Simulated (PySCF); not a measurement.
Dipole moment and polarisability of `C[SiH2]O[SiH2][SiH3]`

CH10OSi3.
Structure used (GFN2-xTB), in Å, numbered top down from 1:
```xyz
15
CH10OSi3 angstrom
C     -2.8288   -0.0912   -0.3643
Si    -1.4156    0.4368    0.7827
O     -0.0369   -0.2865    0.3383
Si     1.1961   -0.9636   -0.4751
Si     2.9507    0.5236   -0.4328
H     -3.7660    0.3706   -0.0684
H     -2.6321    0.1940   -1.3947
H     -2.9724   -1.1684   -0.3460
H     -1.6395   -0.0023    2.1605
H     -1.1635    1.8769    0.6838
H      0.6869   -1.2755   -1.8196
H      1.4096   -2.2435    0.2126
H      3.2247    1.1164    0.8825
H      4.1933   -0.1418   -0.8446
H      2.7890    1.6623   -1.3483
```

Level: PBE0/def2-SVPD (PySCF), static field, nuclei fixed, core orbitals frozen in the response. The polarisability tensor in these axes (au):

```
x   112.16   6.10  -0.77
y     6.10  92.95   2.31
z    -0.77   2.31  88.10
```

Q: Give the principal values, the mean and the anisotropy Δα = √{½[(α1 − α2)² + (α2 − α3)² + (α1 − α3)²]}.

A: Principal values 86.76, 92.53 and 113.94 au; mean 97.74 au = 14.48 Å³ = 16.11 × 10⁻⁴⁰ C²·m²/J; Δα = 24.80 au (25 % of the mean).

Q: What is the dipole moment, and where does it point?

A: (-0.73, -0.14, -0.46) D, 0.87 D in size, pointing from the negative to the positive side. Measured along this direction, the outermost atoms are H13 at the negative end and H6 at the positive end.

Q: Find the Langevin capture rate constant for H3O+ (19.018 u) meeting this molecule (122.004 u), k = 2.342 × 10⁻⁹ cm³/s × √(α in Å³ / reduced mass in u).

A: The reduced mass is 16.45 u, so k = 2.20 × 10⁻⁹ cm³/s. The formula leaves out the permanent dipole, which adds to the capture rate.

Q: What would n − 1 = 2πNα be for an ideal gas of these molecules at 298.15 K and 1 atm, electronic part alone?

A: N = p/kT = 2.4615 × 10¹⁹ cm⁻³, so n − 1 = 2π × N × 14.48 × 10⁻²⁴ cm³ = 2240 × 10⁻⁶ at long wavelengths.

Q: Give the principal axes and the span of the nuclei along them.

A: Largest value along (0.96, 0.28, 0.00), where the nuclei span 7.50 Å; middle along (-0.24, 0.84, 0.48), 4.32 Å; least along (0.14, -0.46, 0.88), 3.34 Å. The response follows the extents in order.

Q: Rayleigh depolarisation ratio (linearly polarised light, static tensor)?

A: ρ = 3Δα²/(45ᾱ² + 4Δα²) = 1845.5/(429880 + 2460.6) = 0.00427.

Geometry: GFN2-xTB; no solvent, vibrations or thermal averaging.

Time and hardware: the TDDFT PBE0/def2-SVPD run behind this (15 atoms in its input) took 26 s on one thread of AMD EPYC 7R43, with a peak memory of 0.81 GiB. The host was shared with other jobs.
